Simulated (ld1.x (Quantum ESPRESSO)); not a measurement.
# Building the PAW potential for iron (Fe) (PBE, scalar-relativistic).

```
Element                 : iron
Generator               : ld1.x (Quantum ESPRESSO) 7.5
Type                    : PAW
Functional              : PBE
Relativity              : scalar-relativistic
Frozen core             : [Ne] 3s2
Valence charge          : 14
Reference configuration : 3p6 3d6 4s1.75 4p0.25
Partial waves           : 4s (bound): rcut 1.50, rcutus 1.80 bohr; 4s channel at 1.75 Ry: rcut 1.50, rcutus 1.80 bohr; 3p (bound): rcut 1.35, rcutus 1.65 bohr; 4p (bound): rcut 1.35, rcutus 1.65 bohr; 3d (bound): rcut 1.45, rcutus 1.70 bohr; 3d channel at 0.9 Ry: rcut 1.45, rcutus 1.70 bohr
Local potential         : all-electron potential smoothed inside 1.75 bohr (lloc = -1)
Core correction         : Bessel-smoothed model core, default radius (core density twice the valence density)
Augmentation charge     : PSQ, inside the norm-conserving radii
```

**Question.** Is a potential produced?

**Answer.** No. ld1.x (Quantum ESPRESSO) 7.5 stopped with "new_paw_hamiltonian: negative rho": the pseudo-density turned negative during the self-consistent test, most likely because a state had been found with a wrong node count and its wave set to zero before. Before that it printed "Warning: n=1, l=0 expected 0 nodes, found 1".

Timing: the calculation behind this lasted 1.1 s of wall time on one thread (processor not recorded).
